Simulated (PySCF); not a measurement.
Molecular orbitals of AlAt⁺

PBE0 at R = 2.518 Å; basis Al def2-SVPD, At def2-SVPD with ECP60; scalar-relativistic core potentials; PySCF 2.14. State: quartet, unpaired electrons σ ↑, π ↑↑, a mixture of terms (⟨Lz²⟩ = 2.0), a second solution, started from another occupation. Only the outer orbitals are listed, counted within each symmetry, core potentials removing the inner ones.

```json
{"spin": "α", "orbital": "7σ", "occ.": "1", "ε (eV)": "-29.04", "on Al (%)": "2", "main shells (%)": "97 At s"}
{"spin": "α", "orbital": "8σ", "occ.": "1", "ε (eV)": "-17.43", "on Al (%)": "38", "main shells (%)": "58 At p, 35 Al s"}
{"spin": "α", "orbital": "4π", "occ.": "1", "ε (eV)": "-15.68", "on Al (%)": "3", "main shells (%)": "97 At p"}
{"spin": "α", "orbital": "4π", "occ.": "1", "ε (eV)": "-14.59", "on Al (%)": "4", "main shells (%)": "96 At p"}
{"spin": "α", "orbital": "9σ", "occ.": "1", "ε (eV)": "-13.20", "on Al (%)": "74", "main shells (%)": "59 Al s, 28 At p, 14 Al p"}
{"spin": "α", "orbital": "5π", "occ.": "1", "ε (eV)": "-9.54", "on Al (%)": "95", "main shells (%)": "96 Al p"}
{"spin": "α", "orbital": "5π", "occ.": "0", "ε (eV)": "-7.45", "on Al (%)": "93", "main shells (%)": "93 Al p"}
{"spin": "α", "orbital": "10σ", "occ.": "0", "ε (eV)": "-5.58", "on Al (%)": "75", "main shells (%)": "69 Al p, 11 At p, 9 At s"}
{"spin": "α", "orbital": "11σ", "occ.": "0", "ε (eV)": "-4.12", "on Al (%)": "33", "main shells (%)": "38 At s, 29 Al s, 26 At d"}
{"spin": "β", "orbital": "7σ", "occ.": "1", "ε (eV)": "-27.82", "on Al (%)": "3", "main shells (%)": "96 At s"}
{"spin": "β", "orbital": "8σ", "occ.": "1", "ε (eV)": "-16.28", "on Al (%)": "29", "main shells (%)": "68 At p, 22 Al s"}
{"spin": "β", "orbital": "4π", "occ.": "1", "ε (eV)": "-14.11", "on Al (%)": "3", "main shells (%)": "96 At p"}
{"spin": "β", "orbital": "4π", "occ.": "0", "ε (eV)": "-11.84", "on Al (%)": "4", "main shells (%)": "96 At p"}
{"spin": "β", "orbital": "9σ", "occ.": "0", "ε (eV)": "-9.48", "on Al (%)": "82", "main shells (%)": "76 Al s, 18 At p"}
{"spin": "β", "orbital": "5π", "occ.": "0", "ε (eV)": "-6.24", "on Al (%)": "86", "main shells (%)": "86 Al p, 11 At d"}
```

Which are the highest filled and the lowest empty level, where do they sit, and how wide is the gap?

Highest filled α 5π at -9.54 eV (in %: 96 Al p); lowest empty β 4π at -11.84 eV (in %: 96 At p); the gap at PBE0 is -2.30 eV.

```
bond order (Mayer)                                                                                                 : 0.81
⟨S²⟩                                                                                                               : 3.753
charge on Al (Mulliken, basis-dependent)                                                                           : 0.49
charge on Al (Löwdin, basis-dependent)                                                                             : 0.31
dipole moment (positive dipole points towards At; it is taken about the centre of mass and depends on that origin) : -3.34 D
```

Spin–orbit coupling is left out, which matters for elements this heavy, above all for dissociation energies. Counting both spins, an empty level lies below a filled one in this solution, because spin and occupation are held.
